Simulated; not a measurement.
Reactions of H3O4Ta, SMILES `[O]=[Ta]([OH])([OH])[OH]`.

Program: an electronic-structure code. Geometries: PBE0-D4/def2-TZVP. ΔE: electronic, gas phase. CCSD(T)/CBS is the MP2 limit (def2-TZVPP, def2-QZVPP) plus CCSD(T) − MP2 in def2-TZVPP, frozen cores. This one scheme is used for every species. DFT in def2-TZVPP. B3LYP here is the variant with VWN-RPA as its local correlation; programs differ in this. def2 core potentials past Kr. For Ta outer-core shells are correlated without core-valence functions, which leaves a few kJ/mol of doubt a bond. One conformer a species, not always the lowest.

```json
{"reaction": "`[O]=[Ta]([OH])([OH])[OH]` + CH₄ → `[CH3][Ta](=[O])([OH])[OH]` + H₂O", "CCSD(T)/CBS(def2) (kJ/mol)": "104"}
{"reaction": "`[O]=[Ta]([OH])([OH])[OH]` + NH₃ → `[NH2][Ta](=[O])([OH])[OH]` + H₂O", "CCSD(T)/CBS(def2) (kJ/mol)": "16"}
{"reaction": "`[O]=[Ta]([OH])([OH])[OH]` + H–F → `[O]=[Ta]([OH])([OH])[F]` + H₂O", "CCSD(T)/CBS(def2) (kJ/mol)": "-72"}
{"reaction": "`[O]=[Ta]([OH])([OH])[OH]` + HCl → `[O]=[Ta]([OH])([OH])[Cl]` + H₂O", "CCSD(T)/CBS(def2) (kJ/mol)": "?"}
```

Q: Fill in the missing values. (Best estimate.)

A: the program gave: `[O]=[Ta]([OH])([OH])[OH]` + HCl → `[O]=[Ta]([OH])([OH])[Cl]` + H₂O: -42.5 kJ/mol.

Largest T1 diagnostic: 0.020, for `[O]=[Ta]([OH])([OH])[F]`.

Wall-clock times of runs on species here (2 to 10 atoms): PBE0-D4/def2-TZVPP single point (10 runs), 0.15 to 11 s each; CCSD(T)/def2-TZVPP single point (10 runs), 0.25 s to 6.1 min each. They ran on 2 to 4 threads of various AMD EPYC and Arm Neoverse processors (where recorded). Some hosts were shared, so the times are rough. The program was a development build.
